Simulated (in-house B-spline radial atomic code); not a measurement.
Atomic self-consistent-field run: the thorium ion Th²⁶⁺. Method: Dirac-Hartree-Fock, average of the jj configuration, Fermi nucleus of rms radius 5.7848 fm. Calculated with an all-electron radial atomic-structure program (B-spline basis).

In the input, a minus or plus after the letter marks the j = l - 1/2 or j = l + 1/2 subshell.

Command:
```bash
python run_scf.py task.json out
```
Settings (nuclear radius in fm, mass in u):
```
Z                90
configuration    1s2 2s2 2p6 3s2 3p6 3d10 4s2 4p6 4d10 4f14 5s2 5p-2
hamiltonian      dirac
method           hf
spin_polarised   False
nucleus          fermi
rms_radius       5.7848
atomic_mass      232.03805
speed_of_light   137.035999084
```

Output (hartree, bohr):
```
 radial grid: 61 intervals, B-splines of order 8, outer radius 5.4307 bohr

 iter        energy (Eh)    residual
    1      -26041.945267    5.55e+00
    2      -26196.798661    2.53e+00
    3      -26231.752092    7.66e-01
    4      -26235.129356    2.37e-01
    5      -26235.374400    9.37e-02
    6      -26235.436269    3.71e-03
    7      -26235.436293    3.23e-04
    8      -26235.436294    3.07e-05
    9      -26235.436294    5.57e-07

 total energy                    -26235.43629
 kinetic                           31762.1582
 electron-nucleus                 -65769.6897
 electron-electron                  7772.0952

 first-order corrections (not in the total)
   Gaunt                            38.5621
   retardation                      -4.0572
   frequency dependence             -0.8902
   self-energy                      30.8201
   Uehling                          -7.4350
   Wichmann-Kroll                    0.3859
   recoil                            0.0358

 orbital      occ     eigenvalue          <r>       <r^2>       <1/r>       r_max    small
 1s1/2      2.000     -4083.5137    0.0141038 0.000278614     117.799    0.008454  1.21e-01
 2s1/2      2.000      -783.3115      0.05843  0.00411487      29.664     0.05017  2.84e-02
 2p1/2      2.000      -754.7587    0.0475105  0.00285517     29.5772     0.03607  2.85e-02
 2p3/2      4.000      -628.3283    0.0574222  0.00401901     22.2099      0.0447  2.43e-02
 3s1/2      2.000      -217.2129     0.151759   0.0265159     10.8408      0.1413  9.76e-03
 3p1/2      2.000      -204.3116     0.142867   0.0239157     10.7385      0.1311  9.70e-03
 3p3/2      4.000      -174.9361     0.160652   0.0300189     8.79923      0.1482  8.49e-03
 3d3/2      4.000      -154.5002     0.138901   0.0226448     8.68309      0.1143  8.34e-03
 3d5/2      6.000      -148.5088     0.144188   0.0242745      8.2823      0.1189  8.03e-03
 4s1/2      2.000       -73.5159     0.329652    0.122663     4.64757      0.3146  3.51e-03
 4p1/2      2.000       -67.7121     0.328184    0.122522     4.54254      0.3108  3.42e-03
 4p3/2      4.000       -59.8764     0.362027    0.148693     3.89651      0.3435  2.99e-03
 4d3/2      4.000       -50.5379     0.358572    0.147852     3.72104      0.3315  2.78e-03
 4d5/2      6.000       -49.0497     0.368495    0.155845     3.58499      0.3411  2.68e-03
 4f5/2      6.000       -36.7909     0.355373    0.146686      3.3269      0.2907  2.35e-03
 4f7/2      8.000       -36.4014     0.359984     0.15029     3.27714      0.2949  2.30e-03
 5s1/2      2.000       -32.3280     0.651137    0.471735     2.20628      0.6369  1.29e-03
 5p1/2      2.000       -29.9947      0.66817    0.498149     2.12208      0.6513  1.22e-03
```


For the Dirac Hamiltonian the kinetic term is c α·p + (β - 1)c².

Run time: the calculation behind this needed 1 s (wall time) on one thread (processor not recorded).
